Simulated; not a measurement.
Species: Se+. Configuration: [Ar] 3d9.75 4s2 4p3 5p0.25 (fractional occupations, a model configuration).

Calculated with a radial shooting solver on a logarithmic mesh with Libxc functionals: Dirac Kohn-Sham, LDA (Slater exchange, Perdew-Wang correlation), spin-unpolarised, spherical densities, finite nucleus; open shells fill j = l - 1/2 first; Fermi nuclear charge, rms radius 4.14 fm.

Energy parts (Ry):
| part | energy |
|---|---|
| total | -4851.92576 |
| kinetic | 4966.62475 |
| electron-nucleus | -11687.25606 |
| Hartree | 2037.00965 |
| exchange-correlation | -168.30410 |

Orbitals (lengths in bohr, moments of r in powers of bohr; r(90%) holds 90 % of the orbital's charge):
orbital  occ.  eigenvalue (Ry)       <r^4>     <r^2>  r(90%)  small-component weight
1s1/2       2        -918.3725  0.00001771  0.002623  0.0789                1.51e-02
2s1/2       2        -119.0688    0.003563   0.04535   0.303                2.97e-03
2p1/2       2        -107.0438    0.002462   0.03492   0.276                2.97e-03
2p3/2       4        -103.9808    0.002651   0.03638   0.281                2.90e-03
3s1/2       2        -16.74110      0.2300    0.3795   0.856                7.08e-04
3p1/2       2        -12.62572      0.2689    0.3969   0.890                6.59e-04
3p3/2       4        -12.19060      0.2887    0.4113   0.906                6.41e-04
3d3/2       4         -5.06605      0.5174    0.4827    1.03                5.20e-04
3d5/2    5.75         -4.99914      0.5316    0.4892    1.04                5.15e-04
4s1/2       2         -2.13856       17.66     3.340    2.53                1.08e-04
4p1/2       2         -1.29172       38.34     4.780    3.08                7.76e-05
4p3/2       1         -1.25574       41.11     4.952    3.13                7.52e-05
5s1/2       0         -0.45484        1056     26.47    7.07                1.75e-05
4d3/2       0         -0.32691       834.2     20.94    6.72                1.98e-05
4d5/2       0         -0.32559       848.1     21.13    6.75                1.96e-05
5p1/2    0.25         -0.30835        2690     42.55    8.94                1.13e-05
5p3/2       0         -0.30421        2813     43.57    9.04                1.11e-05

The highest occupied level is 5p1/2 at -4.195 eV. The configuration is held as typed, so some empty levels lie below it. The electron density at the nucleus is 3.957e+04 e/bohr^3. The density falls to 0.001 e/bohr^3 at r = 3.89 bohr. Summed over all electrons, <r^2> = 40.08 bohr^2, which gives a Langevin (diamagnetic) susceptibility term of -31.7 x 10^-6 cm^3/mol.

Timing: the run behind this needed 0.18 s of wall time on one thread of Intel Xeon Platinum 8259CL. The host was shared with other jobs.
